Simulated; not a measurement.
Species: the nobelium ion No13+. Configuration: [Xe] 4f14 5d9 5f7 6s2 6p3 (not the ground configuration). All-electron calculation, scalar-relativistic Kohn-Sham, PBE, spin-polarised, spherical densities, finite nucleus; open shells are filled with parallel spins first (spin-orbit coupling, left out, can overturn this in heavy ions); Fermi nuclear charge, rms radius 5.9 fm (estimated from 0.836 A^(1/3) + 0.57 fm). Program: a radial shooting solver on a logarithmic mesh with Libxc functionals.

Unscreened Slater integrals over Kohn-Sham orbitals (cm^-1). They are taken over the spin-up orbitals.

| integral | value |
|---|---|
| F0(6p,6p) | 162120 |
| F2(6p,6p) | 89523 |
| F0(6p,5f) | 185330 |
| F2(6p,5f) | 80636 |
| G2(6p,5f) | 39065 |
| G4(6p,5f) | 32021 |
| F0(6p,6s) | 172240 |
| G1(6p,6s) | 108520 |
| F0(6p,5d) | 192580 |
| F2(6p,5d) | 72249 |
| G1(6p,5d) | 20647 |
| G3(6p,5d) | 20767 |
| F0(5f,5f) | 239760 |
| F2(5f,5f) | 124350 |
| F4(5f,5f) | 83614 |
| F6(5f,5f) | 62392 |
| F0(5f,6s) | 204670 |
| G3(5f,6s) | 54187 |
| F0(5f,5d) | 259200 |
| F2(5f,5d) | 132650 |
| F4(5f,5d) | 88975 |
| G1(5f,5d) | 164030 |
| G3(5f,5d) | 103550 |
| G5(5f,5d) | 74827 |
| F0(6s,6s) | 186000 |
| F0(6s,5d) | 214720 |
| G2(6s,5d) | 38153 |
| F0(5d,5d) | 285250 |
| F2(5d,5d) | 151420 |
| F4(5d,5d) | 103970 |

Derived for the open shells (J is the average intra-shell exchange parameter used in DFT+U). 5d: Racah B = F2/49 - 5 F4/441 = 1911 cm^-1, C = 35 F4/441 = 8252 cm^-1, C/B = 4.32, F4/F2 = 0.687, J = (F2 + F4)/14 = 18240 cm^-1. 5f: F4/F2 = 0.672, F6/F2 = 0.502, J = (286 F2 + 195 F4 + 250 F6)/6435 = 10480 cm^-1. 6p: J = F2/5 = 17900 cm^-1.

Cost: the calculation behind this needed 0.64 s of wall time on one thread (processor not recorded).
